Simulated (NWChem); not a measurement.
Species: C$_{2}$HCl$_{2}$ cation

```xyz
5

Cl    -0.2604    -2.0801     0.0000
C      0.2423    -0.6028     0.0000
C      0.6787     0.6211     0.0000
Cl    -0.3247     1.9803     0.0000
H      1.7781     0.7557     0.0000
```
Atoms are numbered in this order, from 1.

Computed with NWChem. The geometry was optimised at PBE0/def2-SVP. Vzz is the largest principal value of the second derivative of the potential at the nucleus (NWChem prints the opposite sign); η is the asymmetry. Non-relativistic.

For level B3LYP/def2-SVP:

```
Item            Value
--------------  -----
Vzz Cl1 (a.u.)  3.143
Vzz Cl4 (a.u.)  4.574
```

Q: How do the values read with level CAM-B3LYP/cc-pVTZ instead?

A: The vzz Cl1 (a.u.) is 3.226 and the vzz Cl4 (a.u.) is 4.735.
